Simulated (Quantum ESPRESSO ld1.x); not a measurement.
Os14+, 62 electrons, occupied as [Kr] 4d10 4f14 5s2 (the NIST ground configuration). All-electron calculation, scalar-relativistic Kohn-Sham, LDA (Slater exchange, VWN5 correlation), spin-polarised, spherical densities, point nucleus. Program: ld1.x of Quantum ESPRESSO 7.5.

Normalised radial functions P(r) = r R(r), r in bohr:

r,4p,4d
0.002855,0.0285,0.0004
0.003245,0.0351,0.0005
0.003717,0.0438,0.0007
0.004225,0.0539,0.0010
0.004841,0.0671,0.0015
0.005546,0.0833,0.0021
0.006303,0.1018,0.0030
0.007221,0.1255,0.0043
0.008207,0.1522,0.0061
0.009403,0.1859,0.0087
0.01077,0.2256,0.0124
0.01224,0.2688,0.0173
0.01403,0.3209,0.0245
0.01594,0.3756,0.0338
0.01827,0.4384,0.0473
0.02093,0.5040,0.0656
0.02378,0.5652,0.0887
0.02725,0.6247,0.1210
0.03097,0.6695,0.1605
0.03548,0.6969,0.2137
0.04065,0.6935,0.2804
0.0462,0.6525,0.3564
0.05293,0.5593,0.4508
0.06064,0.4083,0.5570
0.06893,0.2125,0.6629
0.07897,-0.0447,0.7729
0.08975,-0.3154,0.8622
0.1028,-0.6019,0.9248
0.1178,-0.8431,0.9339
0.1339,-0.9828,0.8747
0.1534,-0.9928,0.7234
0.1743,-0.8432,0.4912
0.1997,-0.5111,0.1551
0.2288,-0.0331,-0.2486
0.2601,0.4874,-0.6523
0.298,1.0247,-1.0541
0.3387,1.4288,-1.3566
0.388,1.6787,-1.5541
0.4445,1.7145,-1.6022
0.5052,1.5718,-1.5165
0.5788,1.2911,-1.3165
0.6579,0.9744,-1.0667
0.7537,0.6504,-0.7837
0.8635,0.3869,-0.5243
0.9814,0.2115,-0.3269
1.124,0.0972,-0.1769
1.278,0.0405,-0.0881
1.464,0.0134,-0.0363
1.677,0.0036,-0.0126
1.906,0.0009,-0.0039
2.184,0.0001,-0.0009
2.483,0.0000,-0.0002
2.844,0.0000,0.0000

4p: eigenvalue -738.23 eV, 2 radial nodes at r = 0.0772, 0.231 bohr, <r> = 0.458 bohr, 90 % of the charge inside 0.665 bohr. 4d: eigenvalue -539.39 eV, 1 radial node at r = 0.211 bohr, <r> = 0.485 bohr, 90 % of the charge inside 0.724 bohr.

The calculation behind this needed 0.94 s of wall time on one thread (processor not recorded).
